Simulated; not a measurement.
Born–Oppenheimer molecular dynamics of FH₉O₃Si₃ (16 atoms, charge 0, multiplicity 1). It starts at the highest image of a converged band. Of that band: Neighbouring images differ by up to 3.6 eV, so the band resolves the path poorly. A vibrational analysis at the climbing image gives one clearly imaginary mode, 1638i cm⁻¹: a first-order saddle point.

The calculation used RHF/6-31G*.

```json
{
 "ensemble": "NVE (velocity Verlet)",
 "time step": "0.5 fs",
 "steps asked": "200",
 "starting velocities drawn for": "300 K",
 "seed": "7364"
}
```

First frame:

```xyz
16
Properties=species:S:1:pos:R:3
Si 0.209 0.201 0.285
H 0.072 0.182 1.966
O 1.528 -0.192 -0.545
Si 2.239 -1.458 -1.322
H 1.380 -1.948 -2.413
H 3.510 -0.977 -1.883
H 2.509 -2.554 -0.376
O -0.865 1.225 -0.346
Si -2.302 1.267 -1.145
H -3.353 0.660 -0.305
H -2.641 2.672 -1.409
H -2.215 0.527 -2.414
O -0.538 -1.279 0.307
H -1.268 -1.417 0.893
F 1.145 1.626 1.065
H 0.625 0.984 1.868
```

(1) What does the run give?

(2) What happens to the structure?

(3) How do temperature and energy run in time?

Results:

(1) The run went to its last step.

```yaml
steps_done: 200
time_covered: 100 fs
mean_temperature_over_the_second_half: 1252 K
spread_of_the_potential_energy_over_the_second_half: 5.2 meV per atom
mean_potential_energy_of_the_second_half_above_the_start: -107.7 meV per atom
```

The conserved energy stayed within 0.24 meV per atom of its start (net change -0.097 meV per atom), so the integration is sound. The kinetic energy rose, since the run started high on the potential surface and went downhill. It ends in pieces (FH + H8O3Si3), so much of that is their flight and rotation, not heat. A run of 0.1 ps of so small a system gives no equilibrium averages. The orbitals stay closed-shell, which can raise the energy where a bond breaks towards radicals; this wasn't checked here.

(2) Between its relaxed ends the band would form Si1–F15, H2–H16 and break Si1–H2, F15–H16. These pairs go: Si1–F15 1.87 → 5.58 Å, H2–H16 0.98 → 4.59 Å, Si1–H2 1.69 → 1.38 Å, F15–H16 1.15 → 0.89 Å. In the last frame they stand as before the step (other bonds may differ from the relaxed reactants and products). It ends as FH + H8O3Si3. Pairs count as bonded within 1.25 times the sum of covalent radii (0.12 Å more for H–H). This is one draw of velocities; another would differ in detail.

(3) 
```
time (fs)  T (K)  potential energy less start (eV)  conserved less start (meV/atom)
        0    300                             0.000                             0.00
        3    212                             0.161                             0.08
        6    181                             0.216                             0.07
        9    246                             0.099                             0.11
       12    462                            -0.295                            -0.08
       15    548                            -0.450                            -0.07
       18    672                            -0.673                             0.03
       21    776                            -0.861                             0.07
       24    781                            -0.870                             0.04
       27    990                            -1.251                            -0.16
       30    933                            -1.143                             0.15
       33   1105                            -1.456                             0.00
       36   1109                            -1.464                            -0.01
       39   1209                            -1.646                            -0.09
       42   1248                            -1.716                            -0.05
       45   1232                            -1.685                             0.11
       48   1257                            -1.731                             0.05
       51   1207                            -1.641                            -0.05
       54   1292                            -1.798                            -0.19
       57   1151                            -1.538                             0.16
       60   1263                            -1.741                             0.05
       63   1214                            -1.653                             0.06
       66   1271                            -1.758                            -0.07
       69   1330                            -1.866                            -0.16
       72   1218                            -1.658                             0.13
       75   1319                            -1.844                             0.02
       78   1244                            -1.707                             0.02
       81   1327                            -1.860                            -0.09
       84   1243                            -1.705                             0.08
       87   1243                            -1.707                             0.02
       90   1243                            -1.707                            -0.03
       93   1236                            -1.694                            -0.06
       96   1280                            -1.775                            -0.07
       99   1206                            -1.637                             0.20
```

Time of the run: 9.5 min on 4 threads of Arm Neoverse N1, on a shared host, peak memory 0.36 GiB.
